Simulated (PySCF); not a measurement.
## Finite-field polarisability of P²⁺ (phosphorus, charge +2)

[Ne] 3s2 3p1, 2P determinant. Computed with PySCF 2.14 in aug-cc-pV(T+d)Z (6s5p4d2f, 55 functions), with no relativity, point nucleus. Frozen: [Ne]. Energy changes in a uniform field (μhartree):

```
axis  F (au)        HF       MP2      CCSD   CCSD(T)
   x  0.0045   -99.437   -96.370   -95.204   -95.106
   x   0.009  -397.767  -385.510  -380.844  -380.451
   y  0.0047  -100.340   -97.817   -96.036   -95.987
   y  0.0094  -401.450  -391.361  -384.239  -384.043
```

By symmetry the remaining axis equals x.

**Question.** Derive α along x at CCSD(T) from the two fields.

**Answer.** With ΔE = −αF²/2 − γF⁴/24, α = −(16 ΔE(F) − ΔE(2F))/(6F²) = 9.393 bohr³.

**Question.** And the mean polarisability at each level?

**Answer.** The components xx, yy, zz at CCSD(T) are 9.393, 8.690, 9.393, the third axis being equal by symmetry to one of the two computed. Means: HF 9.575, MP2 9.297, CCSD 9.167, CCSD(T) 9.159 bohr³.
